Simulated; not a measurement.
Species: C3H4N2, SMILES `c1c[nH]cn1` (charge 0, multiplicity 1).

**Question.** Give a relaxed geometry from PBE0-D3(BJ)/def2-TZVP.

**Answer.** the end point of this relaxation (outside a Z-matrix the atoms follow the SMILES, hydrogens last).
Z-matrix (Å, degrees):
```
N
H 1 1.0044
C 1 1.3556 2 126.42
N 3 1.3069 1 111.55 2 -180.00
C 4 1.3682 3 105.47 1 0.00
C 5 1.3656 4 110.53 3 0.00
H 6 1.0771 5 132.56 4 -180.00
H 5 1.0788 6 127.88 7 0.00
H 3 1.0798 4 125.96 5 -180.00
```
